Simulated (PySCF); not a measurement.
Input for PySCF:
```python
from pyscf import gto, scf, dft

mol = gto.M(
    atom='''
Si   -0.006391   -0.001951    0.085235
H     0.045667    1.283842   -0.567511
H     0.043812   -1.256535   -0.625785
''',
    basis='def2-svpd',
    charge=0,
    spin=2,
    verbose=4,
)

mf = dft.UKS(mol)
mf.xc = 'pbe'
mf.kernel()
```

**Question.** Predict the nuclear repulsion energy from PBE/def2-SVPD (PySCF).

**Answer.** 10.4769 Eh

**Question.** Give the number of basis functions at the level PBE/def2-SVPD.

**Answer.** 40

**Question.** Estimate the Mulliken (on the basis functions themselves) charges in atom order that PBE/def2-SVPD returns for this input.

**Answer.** Si1 -0.33, H2 0.17, H3 0.17

**Question.** What is the computed dipole moment (PBE/def2-SVPD)?

**Answer.** 0.09 D

These values belong to the state on which the SCF converged, which isn't shown to be the lowest.
